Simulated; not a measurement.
The numbers below are computed, except where a source is named.
The nickel ion Ni25+, 3 electrons, occupied as [He] 2s1. Code: a radial shooting solver on a logarithmic mesh with Libxc functionals. Model: scalar-relativistic Kohn-Sham, XLYP, spin-unpolarised, spherical densities, finite nucleus; Fermi nuclear charge, rms radius 3.7757 fm; without spin polarisation the odd electron is poorly described.

Local quantities along the radius. ELF = 1/(1 + alpha^2) is the electron localisation function; alpha = (tau - tau_W)/tau_unif compares the Pauli kinetic energy density with that of the uniform gas; 4 pi r^2 rho is in e/bohr; r v_xc is r times the local exchange-correlation potential (hartree bohr); -r V(r) is the screened charge that the Kohn-Sham potential presents (atomic units). tau is taken from the large components.

r (bohr)	ELF	alpha	4 pi r^2 rho	r v_xc	-r V(r)
0.001967	1.000	8.486e-06	0.7176	-0.09342	27.97
0.002165	1.000	9.529e-06	0.8564	-0.09752	27.96
0.002384	1.000	0.00001076	1.021	-0.1021	27.95
0.002624	1.000	0.00001223	1.215	-0.1071	27.94
0.002888	1.000	0.00001399	1.445	-0.1127	27.93
0.003179	1.000	0.00001609	1.716	-0.1188	27.92
0.0035	1.000	0.00001863	2.034	-0.1255	27.91
0.003852	1.000	0.00002170	2.406	-0.1328	27.89
0.00424	1.000	0.00002544	2.841	-0.1407	27.88
0.004668	1.000	0.00003002	3.347	-0.1494	27.86
0.005138	1.000	0.00003566	3.934	-0.1588	27.84
0.005656	1.000	0.00004264	4.611	-0.1689	27.82
0.006225	1.000	0.00005135	5.389	-0.1799	27.79
0.006853	1.000	0.00006228	6.278	-0.1916	27.77
0.007543	1.000	0.00007608	7.288	-0.2042	27.74
0.008237	1.000	0.00009202	8.327	-0.2165	27.71
0.009067	1.000	0.0001141	9.591	-0.2308	27.68
0.009981	1.000	0.0001426	10.99	-0.2459	27.64
0.01099	1.000	0.0001798	12.54	-0.2619	27.60
0.01209	1.000	0.0002287	14.22	-0.2787	27.56
0.01331	1.000	0.0002938	16.02	-0.2962	27.51
0.01465	1.000	0.0003813	17.93	-0.3144	27.46
0.01613	1.000	0.0005003	19.91	-0.3332	27.40
0.01775	1.000	0.0006641	21.93	-0.3523	27.34
0.01954	1.000	0.0008929	23.93	-0.3717	27.28
0.02151	1.000	0.001217	25.85	-0.3910	27.21
0.02368	1.000	0.001684	27.60	-0.4101	27.14
0.02607	1.000	0.002368	29.12	-0.4285	27.07
0.02869	1.000	0.003389	30.30	-0.4459	26.99
0.03158	1.000	0.004946	31.06	-0.4618	26.91
0.03477	1.000	0.007372	31.31	-0.4758	26.83
0.03827	1.000	0.01125	31.00	-0.4874	26.75
0.04212	1.000	0.01761	30.07	-0.4959	26.67
0.04637	0.999	0.02835	28.53	-0.5008	26.58
0.05104	0.998	0.04704	26.43	-0.5017	26.50
0.05618	0.994	0.08061	23.84	-0.4983	26.41
0.06185	0.980	0.1429	20.91	-0.4905	26.33
0.06808	0.936	0.2615	17.82	-0.4785	26.25
0.07494	0.805	0.4915	14.74	-0.4636	26.16
0.08249	0.533	0.9354	11.89	-0.4476	26.08
0.0908	0.247	1.748	9.441	-0.4334	26.01
0.09995	0.098	3.032	7.514	-0.4234	25.94
0.11	0.047	4.497	6.168	-0.4153	25.88
0.1211	0.035	5.217	5.385	-0.4015	25.81
0.1333	0.047	4.524	5.070	-0.3872	25.74
0.1467	0.099	3.022	5.073	-0.4019	25.70
0.1615	0.260	1.685	5.214	-0.4426	25.69
0.1764	0.551	0.9023	5.316	-0.4719	25.67
0.1942	0.840	0.4363	5.268	-0.4840	25.64
0.2137	0.959	0.2073	4.979	-0.4804	25.60
0.2352	0.990	0.09806	4.441	-0.4663	25.55
0.259	0.998	0.04635	3.712	-0.4439	25.50
0.285	1.000	0.02186	2.890	-0.4147	25.45
0.3138	1.000	0.01025	2.083	-0.3814	25.40
0.3454	1.000	0.004748	1.383	-0.3500	25.36
0.3802	1.000	0.002164	0.8394	-0.3356	25.34
0.4185	1.000	0.0009645	0.4627	-0.3549	25.36
0.4606	1.000	0.0004179	0.2296	-0.3796	25.38
0.5071	1.000	0.0001750	0.1017	-0.4003	25.40
0.5582	1.000	0.00007026	0.03987	-0.5712	25.57
0.6144	1.000	0.00002676	0.01369	-1.024	26.02
0.6763	1.000	9.611e-06	0.004058	-1.508	26.51
0.7444	1.000	3.276e-06	0.001013	-1.134	26.13

On this mesh the ELF has minima near r = 0.12 bohr, which separate the shells.

The run behind this took 0.04 s of wall time on one thread (processor not recorded).
